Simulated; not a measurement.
Cartesian coordinates in Å:
```
Si 2.0423 -0.3461 -0.4403
N 0.4863 0.3150 -0.8515
C -0.6422 0.1986 -0.4555
C -1.8958 0.1307 -0.0589
S -2.4606 1.2917 1.1310
H 1.9476 -1.3403 0.6601
H 2.8994 0.7909 -0.0361
H 2.5742 -0.9856 -1.6649
H -2.5724 -0.5775 -0.5194
H -2.3786 0.5227 2.2355
```

Total charge 0; spin multiplicity 1.

(1) List the ωB97M-V/def2-TZVPP orbital energies in eV. (An estimate is asked.)

Results:

(1) The program gave: Occupied: -2426.99, -1807.83, -395.35, -284.02, -282.10, -220.91, -164.05, -163.96, -163.81, -148.86, -103.01, -102.95, -102.95, -29.25, -25.22, -22.02, -19.63, -16.67, -15.55, -15.21, -14.42, -13.57, -12.64, -12.15, -11.62, -9.43, -8.72. Lowest empty: 1.14, 1.70, 2.15, 2.83, 2.92, 3.27, 3.54, 4.05.

Wall-clock times of runs on this molecule (10 atoms): B97M-V/def2-TZVPP single point, 8 s; wB97M-V/def2-TZVPP single point, 12 s. They ran on 4 threads of Arm Neoverse V1. The hosts were shared, and the program was a development build.
